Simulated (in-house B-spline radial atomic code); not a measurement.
Whole-atom quantities along the 87-electron series, configuration [Xe] 4f14 5d10 5f7 6s2. Computed with an all-electron radial atomic-structure program (B-spline basis): non-relativistic Hartree-Fock, average of the configuration, point nuclei.

For ions that NIST doesn't list, the configuration is carried over from the isoelectronic series.

This level leaves out relativity, spin-orbit splitting included, which matters for heavy ions.

```csv
ion,Z,E/Z² (Eh),Σ<r²> (bohr²),n(0)/Z³ (bohr⁻³),Lamb diamagnetic shielding (ppm),repulsion over attraction
No15+,102,-3.1451,21.177,0.7244,13351.9,0.14704
Lr16+,103,-3.1556,20.211,0.72465,13513.9,0.14615
Rf17+,104,-3.166,19.32,0.7249,13675.9,0.14526
Db18+,105,-3.1763,18.497,0.72514,13837.8,0.14437
Sg19+,106,-3.1865,17.734,0.72539,13999.6,0.14348
Bh20+,107,?,?,?,?,?
Hs21+,108,-3.2063,16.361,0.72586,14323.1,0.14171
Mt22+,109,?,?,?,?,?
Ds23+,110,-3.2257,15.159,0.72632,14646.3,0.13995
```

(1) Fill in the row of Bh20+.

(2) Fill in the row of Mt22+.

(3) With what power of Z does the column «Σ<r²> (bohr²)» change over this range?

## Answers

(1) E/Z² (Eh): -3.1965; Σ<r²> (bohr²): 17.024; n(0)/Z³ (bohr⁻³): 0.72563; Lamb diamagnetic shielding (ppm): 14161.4; repulsion over attraction: 0.14259.

(2) E/Z² (Eh): -3.2161; Σ<r²> (bohr²): 15.741; n(0)/Z³ (bohr⁻³): 0.72609; Lamb diamagnetic shielding (ppm): 14484.7; repulsion over attraction: 0.14083.

(3) A fit of the logarithm of its size against log Z from Z = 102 to 110 has slope -4.42. Unscreened non-relativistic hydrogenic orbitals would give -2.

Cost: 9 timed runs behind this took 0.08 to 0.15 s of wall time each (median 0.09 s), on one thread (processor not recorded).
